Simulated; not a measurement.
System: sum formula SiAsH₄, net charge 0, doublet state. It need not be the lowest isomer of its formula. SMILES: [SiH2][AsH2]

Atoms: Si1, As2, H3, H4, H5, H6. Bonds: Si1-As2, Si1-H3, Si1-H4, As2-H5, As2-H6.

Optimised bond lengths (Å) and angles (degrees) at several levels: HF/def2-TZVP with the program; PBE/def2-TZVP with the program; r2SCAN/def2-TZVP with the program; B3LYP-D3(BJ)/def2-TZVP with the program; PBE0/def2-TZVP with the program; wB97X-V/def2-TZVP with the program; MP2/def2-TZVP with the program.

```tsv
coordinate	HF/def2-TZVP	PBE/def2-TZVP	r2SCAN/def2-TZVP	B3LYP-D3(BJ)/def2-TZVP	PBE0/def2-TZVP	wB97X-V/def2-TZVP	MP2/def2-TZVP
Si1-As2	2.378	2.374	2.357	2.375	2.356	2.350	2.363
Si1-H3	1.479	1.504	1.491	1.490	1.492	1.490	1.483
As2-H5	1.510	1.535	1.520	1.524	1.521	1.516	1.518
As2-Si1-H3	109.3	108.6	108.9	108.5	109.0	109.1	109.3
H3-Si1-H4	109.0	107.8	108.4	107.9	108.3	108.5	108.9
Si1-As2-H5	95.7	93.6	93.8	94.3	93.9	94.4	93.7
H5-As2-H6	95.0	92.4	92.8	93.1	93.1	93.6	93.3
```
